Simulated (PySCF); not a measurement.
**C8H24Se2Si4: calculation and literature**

Bonds (- single, = double, # triple, : aromatic): C1-Si2, Si2-C3, Si2-Se4, Se4-Si5, Si5-C6, Si5-C7, Si5-Si8, Si8-C9, Si8-C10, Si8-Se11, Se11-Si12, Si12-C13, Si12-C14, Si12-Si2. C1 carries H15, H16, H17; C3 carries H18, H19, H20; C6 carries H21, H22, H23; C7 carries H24, H25, H26; C9 carries H27, H28, H29; C10 carries H30, H31, H32; C13 carries H33, H34, H35; C14 carries H36, H37, H38.

- structure optimised with PBE0-D3(BJ)/def2-SVP
- GIAO PBE0/pcSseg-1 shieldings
- program: PySCF 2.14.0 with density-fitted response routines
- no relativistic terms, one conformer, averaged over atoms made equivalent by symmetry, fast rotation or ring inversion, gas phase

Reference values: measured (solution; U. Herzog, Habilitationsschrift, TU Bergakademie Freiberg, 2002/2003).
```
           atoms         quantity  reference  computed  computed, scaled
        Se4/Se11  δ 77Se vs Me2Se     -369.0    -444.7            -376.2
Si2/Si5/Si8/Si12    δ 29Si vs TMS       -9.1       3.3             -12.0
```

Computed shifts are σ(ref) − σ with the named reference compound (TMS for H and C) calculated as an isolated molecule at the same level. The measured values may be among those fitted. Shieldings were converted by a linear fit to measured shifts: 29Si (scatter 11.3 ppm rms, 21.5 ppm with the 4 outliers that the fit left out vs TMS, solution or neat liquid); 77Se (scatter 45.9 ppm rms vs Me2Se, solution or neat liquid). Occasional misses reach two or three times the rms, and more in compound classes unlike the fitted ones.

Relativistic effects, spin–orbit coupling among them, are left out; they matter for Se and for the light atoms bonded to it.

The PBE0/pcSseg-1 NMR shielding run behind this (38 atoms in its input) took 3.6 min of wall time on 2 threads of Intel Xeon Platinum 8488C, with a peak memory of 3.9 GiB. The host was shared with other jobs.
